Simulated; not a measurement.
The numbers below are computed, except where a source is named.
All-electron atom: the thorium ion Th70+ in [Ar] 3d2. Level of theory: scalar-relativistic Kohn-Sham, LB94 model potential, spin-polarised, spherical densities, finite nucleus; open shells are filled with parallel spins first (spin-orbit coupling, left out, can overturn this in heavy ions); Fermi nuclear charge, rms radius 5.7848 fm (a radial shooting solver on a logarithmic mesh with Libxc functionals).

Normalised radial functions P(r) = r R(r), r in bohr:

r	3s up	3d up	3d down
0.001787	0.7942	0.0005	0.0005
0.002521	0.9445	0.0012	0.0012
0.003585	1.0807	0.0031	0.0031
0.005097	1.1548	0.0079	0.0079
0.007247	1.0963	0.0197	0.0198
0.01022	0.8232	0.0476	0.0477
0.01454	0.2459	0.1141	0.1143
0.02067	-0.6092	0.2616	0.2620
0.02916	-1.4607	0.5523	0.5533
0.04146	-1.7733	1.0813	1.0829
0.05895	-0.8754	1.8514	1.8537
0.08382	1.1421	2.6236	2.6246
0.1182	2.8060	2.8622	2.8602
0.1681	2.6508	2.1822	2.1814
0.239	1.1863	0.9942	0.9956
0.3372	0.2284	0.2270	0.2280
0.4794	0.0130	0.0178	0.0180
0.6817	0.0001	0.0003	0.0003

3s up: eigenvalue -10079.6 eV, 2 radial nodes at r = 0.0162, 0.0696 bohr, <r> = 0.145 bohr, 90 % of the charge inside 0.212 bohr. 3d up: eigenvalue -8419.7 eV, 0 radial nodes, <r> = 0.131 bohr, 90 % of the charge inside 0.200 bohr. 3d down (empty): eigenvalue -8402.9 eV, 0 radial nodes, <r> = 0.131 bohr, 90 % of the charge inside 0.200 bohr.

Cost: the run behind this took 0.15 s of wall time on one thread (processor not recorded).
